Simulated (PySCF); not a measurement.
Isomers of C7H8O2S, from PBE0-D3(BJ)/def2-SVP geometry optimisation, gas phase in PySCF 2.14.0. One conformer each, no zero-point energy, no frequencies.

Question: Which is lower in electronic energy at this level?
A. `[CH3:1][S:2](=[O:3])(=[O:4])[c:5]1[cH:6][cH:7][cH:8][cH:9][cH:10]1` with C1–S2–C5–C6 86°: A = 2517, B = 826.4, C = 725.2 MHz, dipole 4.90 D
B. `[CH3:1][C:2]#[C:3][C:4]#[C:5][CH2:6][S:7]([CH3:8])(=[O:9])=[O:10]` with C5–C6–S7–C8 58°: A = 3469, B = 391.1, C = 383.0 MHz, dipole 5.26 D

Answer: A. That is `CS(=O)(=O)c1ccccc1`, 83.0 kcal/mol below the other.

| SMILES | mapped SMILES | E (Eh) | relative (kcal/mol) | relative (kJ/mol) | dipole (D) |
| --- | --- | --- | --- | --- | --- |
| CS(=O)(=O)c1ccccc1 | [CH3:1][S:2](=[O:3])(=[O:4])[c:5]1[cH:6][cH:7][cH:8][cH:9][cH:10]1 | -819.10051 | 0.0 | 0.0 | 4.90 |
| CC#CC#CCS(C)(=O)=O | [CH3:1][C:2]#[C:3][C:4]#[C:5][CH2:6][S:7]([CH3:8])(=[O:9])=[O:10] | -818.96826 | 83.0 | 347.2 | 5.26 |

As drawn, the lower has an aromatic ring, which the higher lacks; the higher has a C≡C bond, which the lower lacks.

Of two timed runs behind this (PBE0-D3(BJ)/def2-SVP geometry optimisation; inputs of 18 atoms), the shorter needed 2.8 min of wall time and the longer 3.1 min, on one thread of Arm Neoverse V1 (where recorded). Some hosts were shared with other jobs.
